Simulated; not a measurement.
Values are calculated unless marked as measured or tabulated.
All-electron atom: Pu+ in [Rn] 5f2 6d3 7p2 (not the ground configuration).

Code: a radial shooting solver on a logarithmic mesh with Libxc functionals. Model: Dirac Kohn-Sham, LDA (Slater exchange, Perdew-Wang correlation), spin-unpolarised, spherical densities, finite nucleus; open shells fill j = l - 1/2 first; Fermi nuclear charge, rms radius 5.8948 fm.

Energy parts (hartree):
total: -29653.6729
kinetic: 36675.5653
electron-nucleus: -76791.4938
Hartree: 10944.1752
exchange-correlation: -481.9196

Orbitals (lengths in bohr, moments of r in powers of bohr; <r^-3> diverges for s and p1/2):
1s1/2: occ. 2; eigenvalue (hartree) -4476.375; <1/r> 127.2; <r^2> 0.0002469; <r^4> 1.754e-07
2s1/2: occ. 2; eigenvalue (hartree) -843.8470; <1/r> 32.32; <r^2> 0.003622; <r^4> 0.00002352
2p1/2: occ. 2; eigenvalue (hartree) -815.5561; <1/r> 32.33; <r^2> 0.002479; <r^4> 0.00001332
2p3/2: occ. 4; eigenvalue (hartree) -659.1475; <1/r> 23.36; <r^2> 0.003641; <r^-3> 38190; <r^4> 0.00002607
3s1/2: occ. 2; eigenvalue (hartree) -215.2968; <1/r> 11.73; <r^2> 0.02344; <r^4> 0.0008357
3p1/2: occ. 2; eigenvalue (hartree) -202.1538; <1/r> 11.66; <r^2> 0.02098; <r^4> 0.0007039
3p3/2: occ. 4; eigenvalue (hartree) -165.9201; <1/r> 9.283; <r^2> 0.02707; <r^-3> 9558; <r^4> 0.001147
3d3/2: occ. 4; eigenvalue (hartree) -144.7946; <1/r> 9.189; <r^2> 0.02025; <r^-3> 1706; <r^4> 0.0007218
3d5/2: occ. 6; eigenvalue (hartree) -137.5243; <1/r> 8.720; <r^2> 0.02187; <r^-3> 1296; <r^4> 0.0008291
4s1/2: occ. 2; eigenvalue (hartree) -56.28550; <1/r> 5.038; <r^2> 0.1082; <r^4> 0.01678
4p1/2: occ. 2; eigenvalue (hartree) -50.27996; <1/r> 4.934; <r^2> 0.1075; <r^4> 0.01694
4p3/2: occ. 4; eigenvalue (hartree) -40.71670; <1/r> 4.114; <r^2> 0.1346; <r^-3> 2553; <r^4> 0.02638
4d3/2: occ. 4; eigenvalue (hartree) -31.07290; <1/r> 3.938; <r^2> 0.1331; <r^-3> 429.7; <r^4> 0.02730
4d5/2: occ. 6; eigenvalue (hartree) -29.32482; <1/r> 3.773; <r^2> 0.1417; <r^-3> 317.4; <r^4> 0.03081
4f5/2: occ. 6; eigenvalue (hartree) -16.62948; <1/r> 3.516; <r^2> 0.1334; <r^-3> 79.48; <r^4> 0.03152
4f7/2: occ. 8; eigenvalue (hartree) -16.16498; <1/r> 3.454; <r^2> 0.1375; <r^-3> 74.18; <r^4> 0.03340
5s1/2: occ. 2; eigenvalue (hartree) -13.41585; <1/r> 2.260; <r^2> 0.4561; <r^4> 0.2909
5p1/2: occ. 2; eigenvalue (hartree) -11.02601; <1/r> 2.152; <r^2> 0.4915; <r^4> 0.3435
5p3/2: occ. 4; eigenvalue (hartree) -8.66960; <1/r> 1.847; <r^2> 0.6138; <r^-3> 627.9; <r^4> 0.5356
5d3/2: occ. 4; eigenvalue (hartree) -5.12963; <1/r> 1.634; <r^2> 0.7584; <r^-3> 89.29; <r^4> 0.8577
5d5/2: occ. 6; eigenvalue (hartree) -4.77250; <1/r> 1.572; <r^2> 0.8081; <r^-3> 65.13; <r^4> 0.9746
5f5/2: occ. 2; eigenvalue (hartree) -0.96724; <1/r> 1.121; <r^2> 1.612; <r^-3> 8.993; <r^4> 4.801
5f7/2: occ. 0; eigenvalue (hartree) -0.91689; <1/r> 1.098; <r^2> 1.679; <r^-3> 8.265; <r^4> 5.241
6s1/2: occ. 2; eigenvalue (hartree) -2.59212; <1/r> 0.9902; <r^2> 2.060; <r^4> 5.996
6p1/2: occ. 2; eigenvalue (hartree) -1.84370; <1/r> 0.8929; <r^2> 2.494; <r^4> 9.009
6p3/2: occ. 4; eigenvalue (hartree) -1.39535; <1/r> 0.7659; <r^2> 3.236; <r^-3> 115.8; <r^4> 15.28
6d3/2: occ. 3; eigenvalue (hartree) -0.51798; <1/r> 0.5520; <r^2> 6.205; <r^-3> 10.12; <r^4> 62.40
6d5/2: occ. 0; eigenvalue (hartree) -0.47842; <1/r> 0.5266; <r^2> 6.777; <r^-3> 7.127; <r^4> 74.65
7p1/2: occ. 2; eigenvalue (hartree) -0.31580; <1/r> 0.3252; <r^2> 16.75; <r^4> 412.6
7p3/2: occ. 0; eigenvalue (hartree) -0.25949; <1/r> 0.2835; <r^2> 21.57; <r^-3> 14.67; <r^4> 677.1

The highest occupied level is 7p1/2 at -8.593 eV. The configuration is held as typed, so some empty levels lie below it. The electron density at the nucleus is 7.213e+06 e/bohr^3. Summed over all electrons, <r^2> = 94.31 bohr^2, which gives a Langevin (diamagnetic) susceptibility term of -74.7 x 10^-6 cm^3/mol. The density falls to 0.001 e/bohr^3 at r = 5.16 bohr.

Cost: the calculation behind this needed 0.26 s of wall time on one thread (processor not recorded).
